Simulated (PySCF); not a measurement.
# Ac: ionisation energy

Ac [Rn] 6d1 7s2 (2D) → Ac⁺ [Rn] 7s2 (1S), as a difference of total energies. Calculation: PySCF 2.14, in cc-pVDZ-X2C (9s8p6d4f1g, 100 functions); the spin-free X2C one-electron Hamiltonian (Gaussian nucleus). Correlated levels: valence: [Xe] 4f14 5d10 frozen. The calculations carry no spin-orbit coupling.

```csv
method,ionisation energy (eV)
UHF,4.484
MP2 (valence),4.747
SCS-MP2 (valence),4.680
CCSD (valence),4.888
CCSD(T) (valence),4.937
```

How much does correlation contribute at CCSD(T) (valence)?

4.937 − (4.484) = 0.453 eV, measured against UHF.

A first-order spin-orbit estimate (lowest level to lowest level, LS coupling) adds 0.210 eV.

Errors of the correlated levels include the incompleteness of this basis and the frozen core.

The coupled-cluster amplitudes are large for Ac (T1 above 0.03 or a double amplitude above 0.15), so a single reference is strained.

For comparison: 5.380 eV (measured; NIST Atomic Spectra Database, ionization energies).
